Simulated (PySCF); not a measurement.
NICS in rings of unrelated molecules.

NICS = −σ at a ghost point: NICS(0) at the centroid of the ring atoms, NICS(1) 1 Å to either side along the normal of their mean plane, zz for the tensor component along that normal. Level: GIAO PBE0/pcSseg-1 (PySCF, non-relativistic, gas phase) on the GFN2-xTB geometries, one conformer each. Atom numbers follow the mapped SMILES.

Question: Order these rings by mean NICS(1)zz, lowest (most negative) first (ppm).
A. ring C3–Si4–O5–Si6–C7 in `[N:1]#[C:2][C@@H:3]1[SiH2:4][O:5][SiH2:6][C:7]1=[O:8]`
B. ring C4–C5–C10 in `[CH3:1][O:2][CH2:3][C:4]1=[C:5]([Si@H:6]([F:7])[O:8][CH3:9])[CH2:10]1`
C. ring C5–C6–C7–O8–Si9–O10 in `[CH3:1]/[C:2](=[CH:3]\[F:4])[C@H:5]1[CH2:6][CH2:7][O:8][SiH2:9][O:10]1`
D. ring C7–O8–C9–Si10 in `[F:1][C@@H:2]1[CH2:3][C@@H:4]1[CH2:5][O:6][C@@H:7]1[O:8][CH2:9][SiH2:10]1`
E. ring C2–C3–C5–N6–N7 in `[CH3:1][c:2]1[c:3]([NH3+:4])[cH:5][n:6][n:7]1[CH:8]([CH3:9])[CH3:10]` (charge +1)
F. ring N3–C4–P5–C6–N7 in `[CH2:1]=[CH:2][n:3]1[cH:4][p:5][cH:6][n:7]1`
G. ring C2–C3–C4 in `[F:1][C@@H:2]1[CH2:3][C@@H:4]1[CH2:5][O:6][C@H:7]1[O:8][CH2:9][SiH2:10]1`

Answer: F (-29.1), E (-27.6), G (-18.7), B (-16.0), A (-0.8), C (2.7), D (6.3).

```
                            SMILES                                                       ring  NICS(0)  NICS(1)  NICS(1)zz  HOMA  rms pucker (Å)  ring atoms with four or more neighbours
                        C=Cn1cpcn1  5-membered ring with 2 N and P; formal bonds all aromatic    -12.1    -12.2      -29.1  0.85            0.00                                        0
             Cc1c([NH3+])cnn1C(C)C        5-membered ring with 2 N; formal bonds all aromatic    -14.1    -11.4      -27.6  0.97            0.00                                        0
 F[C@@H]1C[C@@H]1CO[C@H]1OC[SiH2]1             3-membered carbocycle; formal bonds all single    -37.6     -7.9      -18.7     –            0.00                                        3
            COCC1=C([Si@H](F)OC)C1     3-membered carbocycle; formal bonds 1 double, 2 single    -31.1     -7.9      -16.0     –            0.00                                        1
       N#C[C@@H]1[SiH2]O[SiH2]C1=O   5-membered ring with O and 2 Si; formal bonds all single      1.3     -0.6       -0.8     –            0.14                                        3
        C/C(=C\F)[C@H]1CCO[SiH2]O1   6-membered ring with 2 O and Si; formal bonds all single     -1.5     -0.9        2.7     –            0.20                                        4
F[C@@H]1C[C@@H]1CO[C@@H]1OC[SiH2]1     4-membered ring with O and Si; formal bonds all single      1.9      0.6        6.3     –            0.09                                        3
```

NICS(0) gives another order. The isotropic NICS(1) gives another order. HOMA uses Krygowski's 1993 parameters; it is left out where a ring has a four-coordinate atom, a triple bond, no multiple bond or a kind of bond without parameters. NICS(1) and NICS(1)zz are means over the two faces.

Run times: 7 timed runs behind this (PBE0/pcSseg-1 NMR shielding; inputs of 12 to 24 atoms) needed 15 s to 2 min of wall time each (median 92 s), on one thread of Arm Neoverse N1 or Arm Neoverse V1 (where recorded). Some machines were shared with other jobs.
